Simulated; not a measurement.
Results of a calculation; reference values are marked as such.
All-electron atom: Rn II in [Hg] 6p5. Code: a radial shooting solver on a logarithmic mesh with Libxc functionals. Model: Dirac Kohn-Sham, BLYP, spin-unpolarised, spherical densities, finite nucleus; open shells fill j = l - 1/2 first; Fermi nuclear charge, rms radius 5.6915 fm.

Unscreened Slater integrals over Kohn-Sham orbitals (eV). Large and small components are both included.

F0(6p3/2,6p3/2): 10.001
F2(6p3/2,6p3/2): 5.4078
F0(6p3/2,6p1/2): 10.603
G2(6p3/2,6p1/2): 5.5043
F0(6p3/2,6s1/2): 11.230
G1(6p3/2,6s1/2): 6.5437
F0(6p3/2,5d5/2): 12.400
F2(6p3/2,5d5/2): 3.7957
G1(6p3/2,5d5/2): 1.2175
G3(6p3/2,5d5/2): 1.1039
F0(6p1/2,6p1/2): 11.372
F0(6p1/2,6s1/2): 12.202
G1(6p1/2,6s1/2): 8.1919
F0(6p1/2,5d5/2): 13.857
G3(6p1/2,5d5/2): 1.7390
F0(6s1/2,6s1/2): 13.296
F0(6s1/2,5d5/2): 15.715
G2(6s1/2,5d5/2): 3.0895
F0(5d5/2,5d5/2): 22.448
F2(5d5/2,5d5/2): 11.836
F4(5d5/2,5d5/2): 7.9807

Run time: the calculation behind this took 0.16 s of wall time on one thread (processor not recorded).
